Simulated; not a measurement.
Reactions of `N[SiH]1N=C1Cl`.

Program: an electronic-structure code. Geometries: PBE0-D4/def2-TZVP. ΔE: electronic, gas phase. CBS: MP2 limit from def2 TZ/QZ plus the TZ coupled-cluster correction, frozen cores. This one scheme is used for every species, atoms too. Functionals use def2-TZVPP. Open shells (•) are unrestricted, without spin–orbit coupling. Spin–orbit coupling would lower the free atoms: a little for C, Cl, Si. Elements past krypton have def2 core potentials. For Cd outer-core shells are correlated without core-valence functions, so the limit isn't a true one: a few kJ/mol of doubt a bond, and 10 to 20 or more in all where bonds break to atoms. One conformer a species, not always the lowest.

```csv
reaction,LDA (SPW92) (kJ/mol),ωB97X-V (kJ/mol),CCSD(T)/def2-SVP (kJ/mol)
`N[SiH]1N=C1Cl` + H₂O → `O[SiH]1N=C1Cl` + NH₃,-33,-36,-37
`N[SiH]1N=C1Cl` + `CC(C)[O][Cd][OH]` → `O[SiH]1N=C1Cl` + `CC(C)[O][Cd][NH2]`,-29,-24,-28
`N[SiH]1N=C1Cl` + H₂ → `ClC1=N[SiH2]1` + NH₃,53,53,33
`N[SiH]1N=C1Cl` + difluoromethane → `FC(F)[SiH]1N=C1Cl` + NH₃,102,111,105
`N[SiH]1N=C1Cl` + H₂ → `N[SiH]1C=N1` + HCl,-27,-44,-52
`N[SiH]1N=C1Cl` + `CC(F)C(F)F` → `FC(F)[SiH]1N=C1Cl` + `CC(N)F`,112,122,113
`N[SiH]1N=C1Cl` → C• + Cl• + 3 H• + 2 N• + Si•,3396,2895,2591
```

(1) Give the CCSD(T)/CBS values in the same order. (An estimate is asked.)

Largest T1 diagnostic: 0.016, for `CC(C)[O][Cd][OH]`.

Results:

(1) The calculation gave: -33, -24, 53, 113, -45, 127, 2865 kJ/mol.

Wall-clock times of runs on species here: PBE0-D4/def2-TZVP vibrational analysis (14 runs), 0.15 s to 3.6 min each. They ran on 2 to 4 threads of various AMD EPYC, Arm Neoverse and Intel Xeon processors (where recorded), plus one NVIDIA H100 GPU for 2 of the runs. Some shared hosts and GPUs; development build.
